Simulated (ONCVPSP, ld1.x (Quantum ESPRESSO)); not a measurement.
## Pseudopotentials across the periodic table

Generated with ld1.x 7.5 (TM, RRKJ, ultrasoft, PAW), atompaw 4.2 or ONCVPSP 4.0.1. The cutoff is in Ry: for ld1.x and atompaw files where the sum of valence levels is converged to 10 mRy in a Bessel basis, for ONCV files where the hardest occupied wave has 1 mHa per electron of residual kinetic energy. The error is the largest all-electron minus pseudo excitation energy over each file’s own four to seven test configurations (ionisations up to +4, promotions, holes and added fractions of an electron), all of which were solved. The labels leave out finer settings (local radius, basis sizes, second energies), which also bear on the numbers. Spin-polarised tests are not counted. The rows are a selection from randomly drawn settings: files with unsolved tests, undetermined cutoffs or missed reference levels are left out.

```tsv
element	potential	cutoff (Ry)	largest error (meV)	bound ghosts
Li	ONCV, PBE, scalar-relativistic, rc 1.05/1.10/0.80 (spd), local smoothed, core correction no, reference 1s2 2s1, qcut 14.6/6.3/11.2, projectors 2/2/2	115	+463	none
N	ONCV, PBE, scalar-relativistic, rc 0.75/2.10/2.00 (spd), local smoothed, core correction yes, reference 2s2 2p2, qcut 7.6/7/4.2, projectors 2/2/2	347	+1331	none
P	ONCV, PBE, scalar-relativistic, rc 0.90/1.00/0.90 (spd), local smoothed, core correction no, reference 2s2 2p6 3s2 3p3, qcut 17/14.4/10.2, projectors 3/2/2	167	+12	none
Ga	ONCV, PBE, scalar-relativistic, rc 1.90/2.05 (sp), local smoothed, core correction yes, reference 4s2, qcut 2.7/3.6, projectors 3/1	59	-98	none
As	PAW, PBE, non-relativistic, rc 1.95/1.45/1.40 (spd), local smoothed, core correction yes, reference 3d10 4s2 4p3	60	-241	none
Cs	ONCV, PBE, scalar-relativistic, rc 2.40/2.10/2.45 (spd), local smoothed, core correction no, reference 5s2 5p6 6s1, qcut 4.5/3.7/3.9, projectors 2/3/2	16	-27	none
Ta	ONCV, PBEsol, scalar-relativistic, rc 1.90/1.90/1.90 (spd), local smoothed, core correction no, reference 5s2 5p6 5d3 6s1.5 6p0.5, qcut 7.9/5.9/4.5, projectors 3/2/2	38	-367	none
Fr	ONCV, LDA (Perdew-Wang 92), scalar-relativistic, rc 2.70/3.00/3.00 (spd), local smoothed, core correction no, reference 6s2 6p6 7s0.5, qcut 4.7/5.6/3.7, projectors 2/2/2	15	+1.5	none
```

(1) Fill in the row for Mo: ONCV, PBEsol, scalar-relativistic, rc 1.95/1.60/1.90 (spd), local smoothed, core correction yes, reference 4s2 4p6 4d5 5s1, qcut 7.1/7.1/9.1, projectors 3/1/1.

## Answers

(1) cutoff 41 Ry, largest error -2.5 meV, bound ghosts: none.

Cost: 9 timed runs behind this took 2.2 to 5 s of wall time each (median 3.6 s), on one thread (processor not recorded).
